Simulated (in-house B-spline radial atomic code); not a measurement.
# Ionising neutral lawrencium with different functionals

Computed with a radial B-spline atomic code at the basis-set limit: scalar-relativistic (spin-free X2C) Hamiltonian, Fermi nucleus of rms radius 5.94651 fm, spin-polarised at highest spin, spherical fractional occupations for the functionals, the average over the highest-spin determinants for Hartree-Fock. The ionisation energy is the difference of two self-consistent energies, [Rn] 5f14 7s2 7p1 → [Rn] 5f14 7s2, without Breit or QED terms; ε is the level of the shell that loses the electron (its least bound occupied spin orbital). There is no spin-orbit coupling in this Hamiltonian.

Hybrids are left out here: with spherical fractional occupations of an open shell their exact exchange keeps a self-interaction that integer-occupation calculations don't have.

```csv
method,rung,ΔSCF (eV),-ε(7p) (eV)
Hartree-Fock,Hartree-Fock,3.69,3.80
LDA VWN5,LDA,4.14,2.18
LDA PW92,LDA,4.13,2.17
LDA exchange-only,LDA,3.50,1.66
PBE,GGA,4.06,2.15
PBEsol,GGA,4.06,2.15
BLYP,GGA,3.89,1.91
RPBE,GGA,4.03,2.14
PW91,GGA,4.09,2.17
BP86,GGA,4.16,2.23
AM05,GGA,4.00,2.10
OLYP,GGA,3.81,1.91
TPSS,meta-GGA,3.97,2.11
SCAN,meta-GGA,3.99,2.17
r2SCAN,meta-GGA,4.05,2.24
M06-L,meta-GGA,3.76,1.88
revTPSS,meta-GGA,3.99,2.13
```

How do they compare with the NIST value?

NIST lists 4.96 eV ± 0.05 (measured, ground level to ground level). Errors run from -1.46 to -0.80 eV. The correlated functionals all miss on the same side by more than they spread, so the cause is common to them (spin-orbit coupling, Breit-QED terms, multiplet and fine-structure energies, or a listed next ion that isn't the cheapest removal here) and closeness doesn't rank the functionals. Hartree-Fock also lacks correlation.

Time and hardware: 17 timed runs behind this took 0.34 to 3.8 s of wall time each (median 0.4 s), on one thread (processor not recorded).
